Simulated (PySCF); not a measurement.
Geometry:
| atom | x (Å) | y (Å) | z (Å) |
| --- | --- | --- | --- |
| Ga1 | 0.710 | 1.581 | -0.522 |
| Cl2 | 1.714 | 3.433 | -0.938 |
| N3 | 1.474 | 0.020 | -1.078 |
| C4 | 2.679 | 0.032 | -1.903 |
| Ga5 | 0.768 | -1.558 | -0.492 |
| Cl6 | 1.826 | -3.381 | -0.885 |
| N7 | -0.757 | -1.601 | 0.512 |
| C8 | -1.329 | -2.874 | 0.941 |
| Ga9 | -1.491 | -0.016 | 1.042 |
| Cl10 | -3.090 | -0.028 | 2.473 |
| N11 | -0.826 | 1.583 | 0.465 |
| C12 | -1.474 | 2.837 | 0.840 |
| H13 | 2.445 | -0.069 | -2.978 |
| H14 | 3.237 | 0.974 | -1.781 |
| H15 | 3.358 | -0.795 | -1.641 |
| H16 | -0.548 | -3.628 | 1.127 |
| H17 | -1.908 | -2.758 | 1.871 |
| H18 | -2.013 | -3.296 | 0.184 |
| H19 | -0.741 | 3.651 | 0.955 |
| H20 | -2.014 | 2.739 | 1.796 |
| H21 | -2.209 | 3.165 | 0.084 |

Geometry: PBE0-D3(BJ)/def2-SVP; GIAO shifts from PySCF, gas phase, non-relativistic, averaged over equivalent atoms.

At B3LYP/pcSseg-1 (pcSseg-2 on Ga) (408 basis functions):
| atoms | δ (ppm) |
| --- | --- |
| Ga1/Ga5/Ga9 | 469.0 |
| Cl2/Cl6/Cl10 | -51.5 |
| N3/N7/N11 | 90.7 |
| C4/C8/C12 | 37.1 |
| H13/H14/H15/H16/H17/H18/H19/H20/H21 | 3.23 |

δ = σ(ref) − σ, references computed at the same level: [Ga(H2O)6]3+ for ⁷¹Ga (σref 1798.95); ³⁵Cl (σref 930.46) against HCl; ¹⁵N (σref 263.54) vs NH3; ¹³C (σref 179.24) and ¹H (σref 31.38) against TMS.

Q: Predict the values at PBE/pcSseg-1 (pcSseg-2 on Ga) on the same geometry.

A: 
```
                              atoms  δ at PBE/pcSseg-1 (pcSseg-2 on Ga)  change
                        Ga1/Ga5/Ga9                               452.5   -16.5
                       Cl2/Cl6/Cl10                               -27.8   +23.7
                          N3/N7/N11                               101.0   +10.3
                          C4/C8/C12                                37.9    +0.8
H13/H14/H15/H16/H17/H18/H19/H20/H21                                3.33   +0.10
```

δ = σ(ref) − σ, references computed at the same level: ⁷¹Ga (σ = 1747.17 ppm) vs [Ga(H2O)6]3+; ³⁵Cl (σ = 933.68 ppm) against HCl; ¹⁵N (σ = 265.06 ppm) vs NH3; ¹³C (σ = 180.03 ppm), ¹H (σ = 31.20 ppm) against TMS.

The largest change is at Cl2/Cl6/Cl10 (chlorine bonded to Ga). Cost: 408 basis functions.

Relativistic effects, spin–orbit coupling among them, are left out; they matter for Ga and for the light atoms bonded to it. Experimental scales use liquid or dissolved standards, which lie at an offset from isolated NH3 (liquid NH3: subtract about 20 ppm).

Wall times with 21 atoms in the input: B3LYP/pcSseg-1 Ga:pcSseg-2 NMR shielding, 80 s; PBE/pcSseg-1 Ga:pcSseg-2 NMR shielding, 83 s. They ran on 2 threads of AMD EPYC 9R45. This isn't a like-for-like benchmark. The hosts were shared with other jobs.
